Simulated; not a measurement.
**A relaxation, step by step**

CH₇F₂Ga, closed shell, PBE0-D4/def2-TZVP. Settings:

```yaml
hamiltonian: {xc: pbe0, dispersion: d4}
relax: {f_tol: 0.005, max_steps: 200}
```

Start, a step off a saddle point along its unstable mode:

```csv
atom,x (Å),y (Å),z (Å)
Ga1,-1.2607,-0.0810,-0.2771
C2,0.9570,0.1897,-0.6870
H3,-1.5662,-1.2619,-1.2471
H4,-1.8692,1.3546,-0.1190
H5,-0.1330,-0.4017,1.7709
F6,-1.1670,-0.8028,1.4761
H7,0.6688,0.1925,0.3693
F8,0.8004,0.0823,1.7960
H9,0.4352,0.6710,-1.5614
H10,1.3168,-0.7953,-0.9897
H11,1.8178,0.8528,-0.5309
```

| step | energy less the last (meV) | largest force component (eV/Å) |
| --- | --- | --- |
| 1 | 1000.7 | 2.905 |
| 3 | 396.9 | 1.390 |
| 5 | 28.8 | 0.461 |
| 7 | 4.4 | 0.131 |
| 9 | 1.9 | 0.073 |
| 11 | 0.9 | 0.008 |
| 13 | 0.6 | 0.035 |
| 15 | 0.4 | 0.027 |
| 17 | 0.3 | 0.005 |
| 19 | 0.2 | 0.042 |
| 21 (rejected trial) | 0.2 | 0.018 |
| 23 | 0.1 | 0.006 |
| 25 | 0.1 | 0.004 |
| 27 (rejected trial) | 0.5 | 0.126 |
| 28 | 0.0 | 0.005 |

Step 3, positions (Å) and forces (eV/Å):

| atom | x | y | z | Fx | Fy | Fz |
| --- | --- | --- | --- | --- | --- | --- |
| Ga1 | -1.342 | -0.100 | -0.278 | -0.275 | -0.287 | 0.589 |
| C2 | 1.024 | 0.213 | -0.783 | 0.351 | -0.002 | 0.874 |
| H3 | -1.541 | -1.274 | -1.268 | 0.052 | 0.020 | -0.033 |
| H4 | -1.826 | 1.365 | -0.153 | 0.033 | 0.029 | -0.016 |
| H5 | -0.161 | -0.410 | 1.978 | 1.390 | 0.841 | 0.270 |
| F6 | -1.252 | -0.853 | 1.455 | -0.504 | -0.057 | -0.713 |
| H7 | 0.749 | 0.195 | 0.343 | 0.035 | 0.030 | -1.327 |
| F8 | 0.740 | 0.089 | 2.084 | -0.870 | -0.581 | 0.311 |
| H9 | 0.380 | 0.685 | -1.531 | -0.118 | 0.065 | 0.083 |
| H10 | 1.326 | -0.774 | -1.126 | -0.023 | 0.003 | 0.039 |
| H11 | 1.904 | 0.864 | -0.720 | -0.073 | -0.060 | -0.078 |

Step 17, positions (Å) and forces (eV/Å):

```json
{"atom": "Ga1", "x": "-1.579", "y": "-0.197", "z": "-0.275", "Fx": "-0.002", "Fy": "-0.001", "Fz": "0.004"}
{"atom": "C2", "x": "1.169", "y": "0.236", "z": "-0.876", "Fx": "0.004", "Fy": "-0.002", "Fz": "0.005"}
{"atom": "H3", "x": "-1.659", "y": "-1.246", "z": "-1.413", "Fx": "0.000", "Fy": "0.000", "Fz": "-0.001"}
{"atom": "H4", "x": "-1.945", "y": "1.301", "z": "-0.118", "Fx": "0.000", "Fy": "0.000", "Fz": "0.000"}
{"atom": "H5", "x": "-0.119", "y": "-0.313", "z": "2.266", "Fx": "-0.002", "Fy": "0.001", "Fz": "-0.001"}
{"atom": "F6", "x": "-1.222", "y": "-0.973", "z": "1.306", "Fx": "-0.001", "Fy": "-0.001", "Fz": "-0.003"}
{"atom": "H7", "x": "0.939", "y": "0.204", "z": "0.193", "Fx": "0.001", "Fy": "0.002", "Fz": "-0.002"}
{"atom": "F8", "x": "0.596", "y": "0.187", "z": "2.619", "Fx": "0.002", "Fy": "0.000", "Fz": "0.001"}
{"atom": "H9", "x": "0.435", "y": "0.813", "z": "-1.448", "Fx": "-0.001", "Fy": "0.001", "Fz": "-0.003"}
{"atom": "H10", "x": "1.261", "y": "-0.769", "z": "-1.282", "Fx": "-0.001", "Fy": "0.000", "Fz": "0.000"}
{"atom": "H11", "x": "2.122", "y": "0.757", "z": "-0.973", "Fx": "0.001", "Fy": "0.000", "Fz": "-0.001"}
```

Step 23, positions (Å) and forces (eV/Å):

| atom | x | y | z | Fx | Fy | Fz |
| --- | --- | --- | --- | --- | --- | --- |
| Ga1 | -1.583 | -0.206 | -0.279 | 0.002 | 0.001 | -0.001 |
| C2 | 1.173 | 0.246 | -0.865 | 0.003 | 0.000 | 0.005 |
| H3 | -1.679 | -1.232 | -1.437 | -0.001 | 0.000 | 0.001 |
| H4 | -1.945 | 1.288 | -0.087 | -0.001 | -0.001 | 0.001 |
| H5 | -0.119 | -0.324 | 2.251 | 0.004 | 0.005 | 0.003 |
| F6 | -1.195 | -1.013 | 1.279 | 0.001 | 0.000 | 0.000 |
| H7 | 0.968 | 0.294 | 0.208 | -0.001 | -0.001 | -0.006 |
| F8 | 0.573 | 0.201 | 2.616 | -0.006 | -0.005 | -0.003 |
| H9 | 0.447 | 0.817 | -1.454 | 0.002 | 0.001 | 0.001 |
| H10 | 1.216 | -0.787 | -1.209 | 0.001 | 0.003 | 0.003 |
| H11 | 2.144 | 0.717 | -1.023 | -0.005 | -0.003 | -0.003 |

Last step (28):

```
11
angstrom
Ga -1.5837 -0.2079 -0.2837
C 1.1732 0.2484 -0.8585
H -1.6888 -1.2257 -1.4481
H -1.9452 1.2847 -0.0779
H -0.1164 -0.3269 2.2442
F -1.1799 -1.0258 1.2644
H 0.9812 0.3247 0.2151
F 0.5656 0.2050 2.6161
H 0.4459 0.8128 -1.4521
H 1.2016 -0.7930 -1.1767
H 2.1465 0.7039 -1.0427
```

The run took about 39 s on 8 CPU threads of an Arm Neoverse V2 (shared host).
